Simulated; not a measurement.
A geometry optimisation was started from the structure below. HfCl2(OH)2, start shape: seesaw, trans Cl/Cl.

```xyz
7

Hf    -0.3841    -0.6652     0.0000
Cl    -0.3841    -0.6652     2.8546
Cl    -0.3841    -0.6652    -2.8546
O      2.0995    -0.6652     0.0000
H      2.5094    -0.6652     0.8791
O     -1.6259     1.4856     0.0000
H     -1.8308     1.8406    -0.8791
```
Charge 0, spin multiplicity 1.

Question: Where does a relaxation with B3LYP (VWN5)/def2-TZVP with def2 ECPs, restricted as run take it?

Answer: After 19 energy evaluations the energy has fallen by 166.7 kcal/mol and the intended bonds are there, in a shape that is tetrahedral. The end point (C2v): minimum.

Final distances Hf1–Cl2 2.376 Å, Hf1–Cl3 2.376 Å, Hf1–O4 1.909 Å, Hf1–O6 1.909 Å; angles at Hf1 109, 109, 109, 109, 110, 111°.

Spin–orbit coupling is left out, which matters for heavy atoms. Bonds are judged by distance (1.2 times the sum of covalent radii, 1.32 for bridging hydrogen, 1.5 where pieces are held stiffly; atoms across a flat four-ring of two O, N, S or halogen bridges, and doubly bridged s-block atoms, are not joined).
